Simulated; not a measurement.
Values are calculated unless marked as measured or tabulated.
Problem. Coulomb parameter of the 4d shell of the palladium ion Pd+ in the model configuration [Kr] 4d8 5s1, as a second difference U = [E(n + 1) + E(n - 1) - 2 E(n)] / (1)^2 with all orbitals relaxed. "Bare": the charge of the atom changes with n. "Screened": the 5s shell takes up the change at fixed total charge, which measures U(4d,4d) + U(5s,5s) - 2 U(4d,5s). Level of theory: Dirac Kohn-Sham, LDA (Slater exchange, Perdew-Wang correlation), spin-unpolarised, spherical densities, finite nucleus; open shells are shared between the two j in proportion to 2j + 1; Fermi nuclear charge, rms radius 4.5318 fm (a radial shooting solver on a logarithmic mesh with Libxc functionals). Estimate both.

Solution. U(bare) = 12.296 eV, U(screened by 5s) = 2.016 eV.

Timing: 5 timed runs behind this took 0.15 to 0.17 s of wall time each (median 0.15 s), on one thread (processor not recorded).
